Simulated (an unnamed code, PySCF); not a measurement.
trimethylarsine cation (C3H9As), SMILES C[As](C)C (connectivity only; charge and spin as stated), charge +1, multiplicity 2. Atoms are numbered in the order given.

```xyz
13

C     -0.4350     1.7772    -0.3872
As     0.0000     0.0000     0.1781
C      1.7567    -0.5119    -0.3872
C     -1.3217    -1.2654    -0.3872
H     -0.4375     1.7944    -1.4901
H      0.3195     2.4779    -0.0042
H     -1.4293     2.0490    -0.0068
H      1.7728    -0.5183    -1.4900
H      1.9862    -1.5157    -0.0041
H      2.4891     0.2133    -0.0067
H     -1.3355    -1.2759    -1.4901
H     -1.0598    -2.2623    -0.0070
H     -2.3057    -0.9623    -0.0039
```
Charge +1, spin multiplicity 2.

Geometry optimised at PBE0-D3(BJ)/def2-SVP. The multiplicity is an assumed one; no other spin state was optimised.

Two levels are set side by side: PBE-D3(BJ)/def2-SVP (unnamed code) and PBE0-D3(BJ)/def2-SVP (unnamed code). Each level has its own optimised geometry; the coordinates shown are those of the second. Frequencies come from the Hessian of PySCF at each geometry. Differences are taken from unrounded values.

| quantity | PBE0-D3(BJ) |
|---|---|
| mean bond length (Å) | 1.304 |
| bond C1–As2 (Å) | 1.915 |
| bond As2–C3 (Å) | 1.915 |
| bond As2–C4 (Å) | 1.915 |
| bond C1–H5 (Å) | 1.103 |
| bond C1–H6 (Å) | 1.099 |
| bond C1–H7 (Å) | 1.099 |
| bond C3–H8 (Å) | 1.103 |
| bond C3–H9 (Å) | 1.099 |
| bond C3–H10 (Å) | 1.099 |
| bond C4–H11 (Å) | 1.103 |
| bond C4–H12 (Å) | 1.099 |
| bond C4–H13 (Å) | 1.099 |
| highest harmonic wavenumber (cm⁻¹) | 3212 |
| mean harmonic wavenumber (cm⁻¹) | 1472 |
| zero-point energy (kcal/mol) | 69.45 |

Task: What does PBE-D3(BJ) give, and how far is it from PBE0-D3(BJ)? (Estimate from the structure and the level; the computed values follow.)

Result: 
```csv
quantity,PBE-D3(BJ),PBE-D3(BJ) minus PBE0-D3(BJ)
mean bond length (Å),1.315,0.011
bond C1–As2 (Å),1.934,0.019
bond As2–C3 (Å),1.934,0.019
bond As2–C4 (Å),1.934,0.019
bond C1–H5 (Å),1.112,0.009
bond C1–H6 (Å),1.107,0.008
bond C1–H7 (Å),1.107,0.008
bond C3–H8 (Å),1.112,0.009
bond C3–H9 (Å),1.107,0.008
bond C3–H10 (Å),1.107,0.008
bond C4–H11 (Å),1.112,0.009
bond C4–H12 (Å),1.107,0.008
bond C4–H13 (Å),1.107,0.008
highest harmonic wavenumber (cm⁻¹),3125,-87
mean harmonic wavenumber (cm⁻¹),1423,-49
zero-point energy (kcal/mol),67.14,-2.32
```

Exact exchange shortens and stiffens bonds; PBE has none. Differences between two approximate levels are no errors against the true value.
